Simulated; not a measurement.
A family of molecules: the HOMO–LUMO gap

One atom is swapped for its congeners: C2H4BCl `C=CBCl`; C2H4AlCl `C=[CH][AlH][Cl]`; C2H4ClGa `C=[CH][GaH][Cl]`; C2H4ClIn `C=[CH][InH][Cl]`. All are singlets with charge 0.

Shapes, held fixed at every level: PBE0-D4/def2-TZVP. Flexible molecules stand in one conformer, not always the lowest. Programs: an electronic-structure code. Values in eV.

| level | C2H4BCl | C2H4AlCl | C2H4ClGa | C2H4ClIn |
| --- | --- | --- | --- | --- |
| PBE-D4/def2-TZVPP | 4.05 | 4.46 | 4.22 | 4.08 |
| B3LYP-D4/def2-TZVPP | 5.97 | 6.15 | 5.90 | 5.63 |
| PBE0-D4/def2-TZVPP | 6.39 | 6.60 | 6.37 | 6.12 |
| r2SCAN0-D4/def2-TZVPP | 6.71 | 6.89 | 6.67 | 6.43 |
| wB97X-V/def2-TZVPP | 10.94 | 10.94 | 10.73 | 10.30 |
| wB97M-V/def2-TZVPP | 10.70 | 10.59 | 10.40 | 9.92 |

At wB97M-V/def2-TZVPP the HOMO–LUMO gap falls at every step, from 10.70 to 9.92 eV. 1 of 6 levels show this order throughout; 1 agree on the largest and the smallest. For atoms past krypton def2 sets carry core potentials with scalar relativity. Relativity is left out for Ga unless named. Orbital gaps aren't excitation energies, and the LUMO depends on the basis.

Time and hardware: 24 timed runs behind this (inputs of 8 atoms) took 2 to 21 s of wall time each (median 5.5 s), on 2 threads (processor not recorded). Among them: PBE-D4/def2-TZVPP single point (4 runs), 2 to 4.5 s each; wB97M-V/def2-TZVPP single point (4 runs), 7.5 to 21 s each. Each time covers all that its run computed. The program was a development build.
